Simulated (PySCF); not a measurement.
The multiplicity was assumed; other spin states weren't computed.

B3LYP has the VWN-RPA correlation part, as in Gaussian. Delta-SCF ions had no search for a lower state. Excitations are Tamm–Dancoff values on a coarser integration grid. The basis has no diffuse functions, so Rydberg states are missing or too high.

Cartesian coordinates (Å):
```xyz
4

Ga     2.0760    -0.0070     0.0107
N      0.0021     0.6203     0.0003
Ga    -2.0759     0.0070    -0.0107
N     -0.0021    -0.6203    -0.0004
```
Charge 0, spin multiplicity 1.

Question: What is the computed brightest of the four lowest singlets (TDA), LUMO, vertical ionisation energy (Delta-SCF), HOMO–LUMO gap and total energy (B3LYP-D3(BJ)/def2-SVP run with PySCF)?

Answer: 
```yaml
brightest of the four lowest singlets (TDA): 3.94 eV
LUMO: -1.69 eV
vertical ionisation energy (Delta-SCF): 7.13 eV
HOMO–LUMO gap: 3.38 eV
total_energy: -3958.7215 Ha
```
